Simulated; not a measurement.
Co+, 26 electrons, occupied as [Ne] 3p6 3d10 (not the ground configuration). Method: scalar-relativistic Kohn-Sham, SCAN, spin-polarised, spherical densities, finite nucleus; meta-GGA in the generalised Kohn-Sham scheme; Fermi nuclear charge, rms radius 3.7875 fm; computed with a radial shooting solver on a logarithmic mesh with Libxc functionals.

Local quantities along the radius. ELF = 1/(1 + alpha^2) is the electron localisation function; alpha = (tau - tau_W)/tau_unif compares the Pauli kinetic energy density with that of the uniform gas (summed over spins); 4 pi r^2 rho is in e/bohr; s = |grad rho|/(2 (3 pi^2)^(1/3) rho^(4/3)) is the reduced gradient; -r V(r) is the screened charge that the Kohn-Sham potential of spin up presents (atomic units). tau is taken from the large components.

r (bohr)    ELF    alpha  4 pi r^2 rho       s  -r V(r)
0.003882  1.000  0.01824         2.238  0.4546    26.66
0.004974  1.000  0.01950         3.431  0.4488    26.55
0.006323  1.000  0.02134         5.107  0.4485    26.42
0.008103  0.999  0.02419         7.545  0.4536    26.25
0.0103    0.999  0.02836         10.73  0.4643    26.03
0.0132    0.999  0.03510         14.94  0.4823    25.75
0.01692   0.998  0.04623         19.91  0.5089    25.40
0.0215    0.996  0.06497         24.97  0.5449    24.97
0.02756   0.990   0.1014         29.53  0.5954    24.44
0.03531   0.970   0.1767         32.19  0.6604    23.79
0.04489   0.898   0.3367         32.06  0.7308    23.08
0.05753   0.673   0.6971         29.41  0.7771    22.04
0.07372   0.373    1.297         26.30  0.7062    21.10
0.09371   0.292    1.557         25.86  0.4894    19.70
0.1201    0.451    1.103         29.51  0.3164    18.09
0.1527    0.696   0.6607         34.53  0.3282    16.89
0.1956    0.802   0.4974         35.57  0.4529    15.19
0.2507    0.736   0.5990         29.32  0.6273    13.48
0.3187    0.409    1.202         20.30  0.7314    12.15
0.4084    0.209    1.945         15.26  0.4912    9.598
0.5233    0.393    1.243         16.24  0.2604    7.726
0.6653    0.620   0.7822         17.73  0.3341    6.382
0.8526    0.661   0.7155         15.31  0.5061    4.757
1.093     0.558   0.8898         10.01  0.7137    3.045
1.389     0.369    1.309         5.372  0.9489    2.854
1.78      0.182    2.121         2.405   1.276    1.970
2.263     0.078    3.433        0.9707   1.758    1.689
2.899     0.026    6.080        0.3162   2.726    1.482
3.715     0.006    13.18       0.07593   4.896    1.320

On this mesh the ELF has minima near r = 0.094, 0.41 bohr, which separate the shells, and maxima near 0.20 (0.80), 0.76 (0.66).

Cost: the run behind this took 0.2 s (wall time) on one thread of Arm Neoverse N1. The host was shared with other jobs.
